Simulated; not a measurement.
Isolated molecules relaxed with PBE0-D4/def2-TZVP; ΔE leaves out vibrations. CCSD(T)/CBS adds triple-zeta CCSD(T) − MP2 to the extrapolated MP2 energy (def2 sets, frozen cores). For Ge outer-core shells are correlated without core-valence functions, which leaves a few kJ/mol of doubt a bond. Scalar relativity is left out up to krypton.

Reaction (formal exchange of groups at a Ge–Ge bond): `[GeH3][GeH3]` + `[SiH3]C=S` → `[SiH3][C](=S)[GeH3]` + GeH₄

```tsv
level	ΔE (kJ/mol)
CCSD(T)/def2-TZVPP	40.7
MP2/CBS(def2)	36.6
```

Q: What does CCSD(T)/CBS give? (Estimate.)

A: the program gave: +41.3 kJ/mol. The listed levels differ from it by -0.6, -4.7 kJ/mol.

Largest T1 diagnostic among the species: 0.015.

The D4 term adds −7.1 kJ/mol with B3LYP and −3.9 kJ/mol with PBE0; it sums over pairs of atoms, weighted by their polarisabilities, and B3LYP, whose exchange is more repulsive, gets the larger term. In def2-TZVPP, CCSD(T) changes the Hartree–Fock value by −9.6 kJ/mol (the triples alone add −3.5 kJ/mol) and MP2 changes it by −14.2 kJ/mol.

B3LYP here is the variant with VWN-RPA as its local correlation; programs differ in this.

CCSD(T)/CBS has its own doubt, a few kJ/mol and more with outer-core shells, so smaller differences from it don't rank the levels.

Wall-clock times of runs on species here (5 to 10 atoms): PBE0-D4/def2-TZVPP single point (4 runs), 0.7 to 4 s each on 2 to 4 threads; PBE0-D4/def2-TZVP vibrational analysis (3 runs), 17 s to 1.8 min each on 2 threads. The processor was Arm Neoverse V1 (where recorded). Some hosts were shared, so the times are rough. The program was a development build.
